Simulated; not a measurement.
Trial structure: LaH3, start shape: T-shaped.

```xyz
4

La    -0.6047     0.0000     0.0000
H     -0.6047     0.0000     2.4186
H     -0.6047     0.0000    -2.4186
H      1.8140     0.0000     0.0000
```
Charge 0, spin multiplicity 1.

Calculation: CCSD(T)/def2-TZVP with def2 ECPs, restricted, no frozen orbitals as run.

After 8 energy evaluations the energy has fallen by 33.4 kcal/mol and the intended bonds are there, in a shape that is trigonal planar. The end point (D3h): first-order saddle, 266i cm⁻¹. The lowest imaginary mode moves mainly H2, H3, H4.
Displaced along the imaginary mode, the structure relaxes by a further 1.82 kcal/mol and now the bonds are those of the previous point, in a shape that is pyramidal, angles summing to 332° (now against before: sorted bond angles differing by up to 9°). The end point (C3v): minimum.

Final geometry:
```xyz
4

La     0.0000    -0.3520     0.0000
H     -1.0090     0.3159     1.7475
H     -1.0090     0.3159    -1.7475
H      2.0178     0.3159     0.0000
```

Frozen orbitals beyond the core potentials: 0. Spin–orbit coupling is left out, which matters for heavy atoms. Bonds are judged by distance (1.2 times the sum of covalent radii, 1.32 for bridging hydrogen, 1.5 where pieces are held stiffly; atoms across a flat four-ring of two O, N, S or halogen bridges, and doubly bridged s-block atoms, are not joined).
